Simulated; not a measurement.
Species: CBrF₃, charge 0, singlet. CBrF3 (bromo(trifluoro)methane, SMILES FC(F)(F)Br).
B3LYP-D3(BJ)/def2-TZVP minimum from the program:
```
C
F 1 1.3292
F 1 1.3292 2 108.76
F 1 1.3292 2 108.76 3 118.30
Br 1 1.9489 2 110.17 3 -120.85
```
Charge 0, spin multiplicity 1.

Total energies in cc-pVDZ, 32 correlated electrons, 18 frozen orbitals. Open shells are spin-unrestricted; no spin-orbit coupling. Cores are frozen in correlated methods (noble-gas shells, and filled d and f shells in the p block). No relativity. Spin-orbit terms, left out, reach several kcal/mol for Br and I, and more for heavier atoms.

```
method    program  energy (Eh)  minus CCSDT(Q) (mEh)
--------  -------  -----------  --------------------
HF        unnamed  -2908.57532                841.78
MP2       unnamed  -2909.38047                 36.63
CCSD      unnamed  -2909.39673                 20.36
CCSD(T)   unnamed  -2909.41473                  2.37
CCSDT(Q)  unnamed  -2909.41710                  0.00
```

Rough core times of the program's runs on a shared machine: CCSD(T) under 20 s, CCSDT(Q) 20 min.
